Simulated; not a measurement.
Cost and result up the ladder for Si7F2 (9 atoms). Total charge 0; singlet. Geometry: PBE-D4/def2-SVP.

Cartesian coordinates in Å:
```
Si -1.980 -0.967 -1.668
Si 1.524 1.803 1.398
Si 0.732 -0.373 1.406
Si 0.171 -1.385 -0.900
Si 1.387 -2.446 0.715
Si -0.584 0.875 -1.434
Si -0.706 1.522 0.810
F -3.363 -1.411 -0.887
F 2.820 2.382 0.560
```

The program on 4 threads of AMD EPYC 7B13 on a shared host. Times are rough, and most runs start from the orbitals of an earlier one. No level here is sound enough to serve as a yardstick. Binding counts from free atoms at the same level (Si triplet, F doublet; other spins of the atoms weren't run), without zero-point energy or a counterpoise term.

Correlated methods freeze 37 core orbitals. The rows differ in basis, and correlated rows in double-zeta sets carry the largest basis error. Another isomer (singlet) lies 2.39 eV lower at PBE0-D4/def2-TZVP; other spin states weren't run for this one.

Correlated methods converge slowly with the basis, most of all in double-zeta sets.

| level | functions | binding energy per atom (eV) | remarks |
| --- | --- | --- | --- |
| PBE-D4/def2-TZVP (with forces) | 321 | 3.81 | restricted SCF unstable in HF |
| r2SCAN-D4/def2-TZVP | 321 | 3.66 | restricted SCF unstable in HF |
| ωB97M-V/def2-TZVP | 321 | 3.47 | restricted SCF unstable in HF |
| BLYP-D4/def2-TZVP | 321 | 3.59 | restricted SCF unstable in HF |
| CCSD(T)/def2-SVP | 154 | 3.10 | large T1 (0.029), restricted SCF unstable |
| PBE0-D4/def2-TZVP | 321 | 3.60 | restricted SCF unstable in HF |

(1) Estimate how long each takes.

Answers

(1) BLYP-D4/def2-TZVP 5.5 s; PBE-D4/def2-TZVP (with forces) 6.5 s; r2SCAN-D4/def2-TZVP 10 s; PBE0-D4/def2-TZVP 14 s; CCSD(T)/def2-SVP 23 s; ωB97M-V/def2-TZVP 24 s. On shared hardware such times vary by a factor of up to 3.
